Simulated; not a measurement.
Species: O I. Configuration: [He] 2s2 2p3 3p1 (not the ground configuration). All-electron calculation, scalar-relativistic Kohn-Sham, r2SCAN, spin-polarised, spherical densities, finite nucleus; open shells are filled with parallel spins first; meta-GGA in the generalised Kohn-Sham scheme; Fermi nuclear charge, rms radius 2.6991 fm. Program: a radial shooting solver on a logarithmic mesh with Libxc functionals.

Unscreened Slater integrals over Kohn-Sham orbitals (hartree). They are taken over the spin-up orbitals.

integral       value
F0(3p,3p)    0.14188
F2(3p,3p)   0.074065
F0(3p,2p)    0.18869
F2(3p,2p)   0.018093
G0(3p,2p)  0.0061061
G2(3p,2p)  0.0056341
F0(3p,2s)    0.18855
G1(3p,2s)  0.0052058
F0(3p,1s)    0.19623
G1(3p,1s)  0.0031941
F0(2p,2p)    0.85255
F2(2p,2p)    0.38873
F0(2p,2s)    0.84854
G1(2p,2s)    0.51764
F0(2p,1s)     1.2137
G1(2p,1s)    0.13584
F0(2s,2s)    0.85091
F0(2s,1s)     1.2053
G0(2s,1s)   0.092427
F0(1s,1s)     4.7212

Derived for the open shells (J is the average intra-shell exchange parameter used in DFT+U). 2p: J = F2/5 = 0.07775 hartree. 3p: J = F2/5 = 0.01481 hartree.

Time and hardware: the run behind this took 0.39 s (wall time) on one thread (processor not recorded).
